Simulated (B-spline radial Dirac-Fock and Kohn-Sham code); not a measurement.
Compton profile of Md

System: the free mendelevium atom, configuration 1s2 2s2 2p6 3s2 3p6 3d10 4s2 4p6 4d10 4f14 5s2 5p6 5d10 5f12 6s2 6p6 7s2 7p1 (not the ground configuration).

Level of theory: the impulse approximation on Dirac-Fock orbitals of the configuration average with a finite nucleus; a radial finite-basis atomic code. pz is in atomic units of momentum; subshell profiles are per electron, for a selection of subshells; open shells are spread over both j values by their weights.

```tsv
pz	J total	J 5s1/2	J 5d3/2	J 5d5/2	J 7p3/2
0	13.99	0.195	0.118	0.123	1.43
0.1	13.65	0.195	0.118	0.123	1.41
0.2	12.70	0.193	0.118	0.123	1.20
0.3	11.48	0.191	0.118	0.123	0.793
0.4	10.42	0.188	0.118	0.123	0.412
0.5	9.704	0.185	0.118	0.123	0.179
0.6	9.255	0.180	0.118	0.123	0.0717
0.8	8.681	0.170	0.118	0.123	0.0213
1	8.146	0.157	0.118	0.123	0.0196
1.2	7.592	0.143	0.118	0.122	0.0170
1.4	7.078	0.128	0.117	0.121	0.0121
1.6	6.640	0.113	0.116	0.120	0.00758
1.8	6.277	0.0986	0.114	0.117	0.00438
2	5.969	0.0847	0.111	0.114	0.00247
2.5	5.303	0.0558	0.100	0.101	0.000959
3	4.654	0.0368	0.0848	0.0840	0.000875
4	3.449	0.0229	0.0498	0.0467	0.000592
5	2.625	0.0221	0.0234	0.0208	0.000226
7	1.854	0.0143	0.00609	0.00590	8.75e-05
10	1.225	0.00351	0.00496	0.00482	4.41e-05
15	0.6255	0.00238	0.00113	0.000954	9.66e-06
20	0.3616	0.000653	0.000411	0.000423	6.85e-06
30	0.1488	0.000276	0.000292	0.000273	< 1e-6
40	0.07309	0.000133	0.000107	8.99e-05	< 1e-6
60	0.02451	1.24e-05	1.17e-05	8.27e-06	< 1e-6
100	0.006141	7.35e-06	< 1e-6	< 1e-6	< 1e-6
```

J(0) = 13.99. The 7s1/2 subshell gives the largest part, 22 %.

Mean momentum ⟨p⟩ by subshell (a.u.): 1s1/2 135, 2s1/2 47.9, 2p1/2 61.5, 2p3/2 46.2, 3s1/2 23.2, 3p1/2 27.6, 3p3/2 23.0, 3d3/2 27.6, 3d5/2 26.4, 4s1/2 12.5, 4p1/2 14.1, 4p3/2 12.2, 4d3/2 13.8, 4d5/2 13.3, 4f5/2 14.8, 4f7/2 14.5, 5s1/2 6.48, 5p1/2 7.00, 5p3/2 6.10, 5d3/2 6.28, 5d5/2 6.03, 5f5/2 5.08, 5f7/2 4.93, 6s1/2 2.74, 6p1/2 2.78, 6p3/2 2.22, 7s1/2 0.706, 7p1/2 0.604, 7p3/2 0.511.

Values without a named source are computed, but for edge energies of neutral atoms, which are taken from tables.
